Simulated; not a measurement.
The structure below was handed to an optimiser as a first guess. H7Si3 (intended: SMILES [SiH3][SiH][SiH3]), flat 2D drawing taken as the geometry.

```xyz
10

Si     1.9860     0.2308     0.0000
Si    -0.0003    -0.9160     0.0000
Si    -1.9866     0.2308     0.0000
H      3.2591     0.9658     0.0000
H      2.7199    -1.0403     0.0000
H      1.2512     1.5036     0.0000
H     -0.0003    -2.3966     0.0000
H     -3.2546     0.9629     0.0000
H     -2.7215    -1.0421     0.0000
H     -1.2531     1.5013     0.0000
```
Charge 0, spin multiplicity 2.

Where does a relaxation with B3LYP (VWN5)/def2-TZVP, unrestricted as run take it?

After 10 energy evaluations the energy has fallen by 7.06 kcal/mol and the intended bonds are there. The end point (C2v): saddle of order 3, 1934i, 1224i, 122i cm⁻¹. The lowest imaginary mode moves mainly H5, H9, H10, H6, H4. The symmetry of the start probably held the run here.
Displaced along the imaginary mode, the structure relaxes by a further 129.7 kcal/mol and now the bonds are those of the previous point (now against before: H–Si 1.48/1.49 against 1.50/1.51/1.54 Å; sorted bond angles differing by up to 67°, perhaps another electronic state). The end point (Cs): minimum.

Final geometry:
Distances (Å): Si1–Si2 2.339, Si1–H4 1.484, Si1–H5 1.487, Si1–H6 1.483, Si2–Si3 2.339, Si2–H7 1.489, Si3–H8 1.484, Si3–H9 1.487, Si3–H10 1.483; angles (°): Si2–Si1–H4 109.7, Si2–Si1–H5 112.4, Si2–Si1–H6 109.1, H4–Si1–H5 108.2, H4–Si1–H6 108.9, H5–Si1–H6 108.4, Si1–Si2–Si3 118.6, Si1–Si2–H7 112.4, Si3–Si2–H7 112.4, Si2–Si3–H8 109.7, Si2–Si3–H9 112.4, Si2–Si3–H10 109.1, H8–Si3–H9 108.2, H8–Si3–H10 108.9, H9–Si3–H10 108.4.

At the end point <S²> = 0.75.  So large a drop along so stiff a mode may mean that the electronic configuration changes on the way. Bonds are judged by distance (1.2 times the sum of covalent radii, 1.32 for bridging hydrogen, 1.5 where pieces are held stiffly; atoms across a flat four-ring of two O, N, S or halogen bridges, and doubly bridged s-block atoms, are not joined).
